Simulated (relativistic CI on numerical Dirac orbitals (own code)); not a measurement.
# Slater and spin-orbit integrals, Rf⁷⁸⁺

Calculated at this level of theory: Dirac-Coulomb-Breit CI, KLI orbitals optimised for each configuration, a model potential for QED, unscaled Slater integrals (own radial code, finite nucleus).

Slater integrals F^k, G^k are unscaled and averaged over j, outside the closed core [Ne]; ζ comes from projecting the Hamiltonian with its Breit term on Σ l·s of the shell.

- 3s2.3p6.3d8: F^2(3d,3d) = 898350, F^4(3d,3d) = 579740, ζ(3d) = 1.1003e+06 cm⁻¹; <r>(3d) = 0.1133, <r^2>(3d) = 0.0149 (bohr units).
- 3s2.3p5.3d9: ζ(3p) = 9.7502e+06, F^2(3p,3d) = 788710, G^1(3p,3d) = 846490, G^3(3p,3d) = 560300, ζ(3d) = 1.0952e+06 cm⁻¹; <r>(3p) = 0.1228, <r^2>(3p) = 0.01767, <r>(3d) = 0.1134, <r^2>(3d) = 0.01492 (bohr units).
- 3s2.3p4.3d10: F^2(3p,3p) = 772240, ζ(3p) = 9.7505e+06 cm⁻¹; <r>(3p) = 0.1228, <r^2>(3p) = 0.01769 (bohr units).

Question: Give the Racah parameters of the d shell in 3s2.3p6.3d8.

Answer: B = F²/49 − 5F⁴/441 = 11761 cm⁻¹ and C = 35F⁴/441 = 46011 cm⁻¹.

Averages of the first 10 configurations, taken without configuration mixing, which lowers the lowest level and can move excited configurations by several eV; other configurations of the list can lie among them:

```
 Configuration  Parity  States  Average energy above the lowest level (eV)
   3s2.3p6.3d8    even      45                                       283.3
   3s2.3p5.3d9     odd      60                                      1682.8
  3s2.3p4.3d10    even      15                                      3095.0
    3s.3p6.3d9    even      20                                      3312.4
      3p6.3d10    even       1                                      6358.9
   3s.3p5.3d10     odd      12                                      4709.0
3s2.3p6.3d7.4s    even     240                                      4045.3
3s2.3p6.3d7.4p     odd     720                                      4666.0
3s2.3p4.3d9.4s    even     300                                      6831.0
3s2.3p6.3d7.4d    even    1200                                      5203.4
```

Cost: the run behind this took 1.2 s on one thread (processor not recorded).
